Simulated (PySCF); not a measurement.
Results of a calculation; reference values are marked as such.
**CH6GeO4P**

The system: CH6GeO4P, a small molecule (built as: Ge site whose three back bonds go to H, H, OP(=O)(OH)2; end group CH2); neutral, doublet. The structure, one conformer, was relaxed in the gas phase by PBE0-D3(BJ)/def2-SVP. No frequency run checks that it is a minimum.

SMILES: [CH2][GeH2][O]P(=O)(O)O

Coordinates in Å:
```
Ge1     1.295   -0.967   -0.549
O2     -0.519   -0.774   -0.553
P3     -1.342    0.370    0.177
O4     -1.035    1.783   -0.115
O5     -2.854   -0.034   -0.168
O6     -1.122   -0.020    1.736
C7      2.040    0.787   -0.493
H8      1.552   -1.741   -1.851
H9      1.633   -1.830    0.679
H10    -2.981   -0.991   -0.184
H11    -1.145    0.783    2.273
H12     3.119    0.965   -0.437
H13     1.369    1.652   -0.508
```

EPR values by unrestricted B3LYP, IGLO-III on C O P, def2-TZVP-core on Ge, pcH-1 on H (-core: s and p functions uncontracted, three tight s functions added).

Question: Predict g and the largest hyperfine couplings. Where does the spin sit?

Answer: g = 2.0001, 2.0028, 2.0032. The spin sits on C7 (107 %, bonded to 1 Ge + 2 H) by Mulliken populations.
```tsv
atom	isotope	isotropic (MHz)	dipolar, principal values (MHz)
C7	13C	83.5	-77.0, -75.7, 152.6
H13	1H	-61.6	-36.7, -1.2, 37.9
H12	1H	-59.7	-37.1, -1.1, 38.2
H8	1H	63.8	-2.5, -2.4, 4.9
H9	1H	55.7	-2.7, -2.3, 5.0
Ge1	73Ge	26.4	-0.9, -0.5, 1.4
```

Question: How do the isotropic couplings move with BHandHLYP?

Answer: C7 83.5 to 106.9 MHz, H13 -61.6 to -71.6 MHz, H12 -59.7 to -69.2 MHz, H8 63.8 to 58.3 MHz.

Hyperfine couplings lack scalar relativity, which matters from Cu on.

The 2 runs behind this took 9 min in all, one thread each of Intel Xeon Platinum 8259CL on a shared host, launched as `OMP_NUM_THREADS=1 python cluster_run.py task.json out`.
